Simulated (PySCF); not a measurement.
C2H6Cl4Ga2O2, neutral, multiplicity 1. Atoms are numbered in the order given.

```xyz
16

Ga     0.0000     0.0000     1.4579
Ga     0.0000     0.0000    -1.4579
O     -1.1228     0.5279     0.0000
C     -2.0767     1.5980     0.0000
H     -1.9258     2.2218     0.8937
H     -3.0952     1.1820     0.0000
H     -1.9258     2.2218    -0.8937
Cl     0.6200     1.7490     2.5268
Cl    -0.6200    -1.7490     2.5268
O      1.1228    -0.5279     0.0000
C      2.0767    -1.5980     0.0000
H      1.9258    -2.2218    -0.8937
H      1.9258    -2.2218     0.8937
H      3.0952    -1.1820     0.0000
Cl     0.6200     1.7490    -2.5268
Cl    -0.6200    -1.7490    -2.5268
```
Charge 0, spin multiplicity 1.

Geometry: r2SCAN-D4/def2-SVP. The isomer is the one that the SMILES or the coordinates give; other isomers of the formula were not compared. One conformer was computed; it need not be the lowest.

Method: PBE0/def2-SVP in PySCF.

Atomic charges (e):

```json
[
 {"atom": "Ga1", "Löwdin": "-0.16", "meta-Löwdin": "0.75", "IAO": "0.88", "Mulliken": "0.79"},
 {"atom": "Ga2", "Löwdin": "-0.16", "meta-Löwdin": "0.75", "IAO": "0.88", "Mulliken": "0.79"},
 {"atom": "O3", "Löwdin": "-0.14", "meta-Löwdin": "-0.51", "IAO": "-0.55", "Mulliken": "-0.64"},
 {"atom": "C4", "Löwdin": "0.10", "meta-Löwdin": "-0.07", "IAO": "-0.18", "Mulliken": "0.14"},
 {"atom": "H5", "Löwdin": "0.03", "meta-Löwdin": "0.12", "IAO": "0.15", "Mulliken": "0.07"},
 {"atom": "H6", "Löwdin": "0.03", "meta-Löwdin": "0.12", "IAO": "0.15", "Mulliken": "0.07"},
 {"atom": "H7", "Löwdin": "0.03", "meta-Löwdin": "0.12", "IAO": "0.15", "Mulliken": "0.07"},
 {"atom": "Cl8", "Löwdin": "0.05", "meta-Löwdin": "-0.26", "IAO": "-0.30", "Mulliken": "-0.25"},
 {"atom": "Cl9", "Löwdin": "0.05", "meta-Löwdin": "-0.26", "IAO": "-0.30", "Mulliken": "-0.25"},
 {"atom": "O10", "Löwdin": "-0.14", "meta-Löwdin": "-0.51", "IAO": "-0.55", "Mulliken": "-0.64"},
 {"atom": "C11", "Löwdin": "0.10", "meta-Löwdin": "-0.07", "IAO": "-0.18", "Mulliken": "0.14"},
 {"atom": "H12", "Löwdin": "0.03", "meta-Löwdin": "0.12", "IAO": "0.15", "Mulliken": "0.07"},
 {"atom": "H13", "Löwdin": "0.03", "meta-Löwdin": "0.12", "IAO": "0.15", "Mulliken": "0.07"},
 {"atom": "H14", "Löwdin": "0.03", "meta-Löwdin": "0.12", "IAO": "0.15", "Mulliken": "0.07"},
 {"atom": "Cl15", "Löwdin": "0.05", "meta-Löwdin": "-0.26", "IAO": "-0.30", "Mulliken": "-0.25"},
 {"atom": "Cl16", "Löwdin": "0.05", "meta-Löwdin": "-0.26", "IAO": "-0.30", "Mulliken": "-0.25"}
]
```
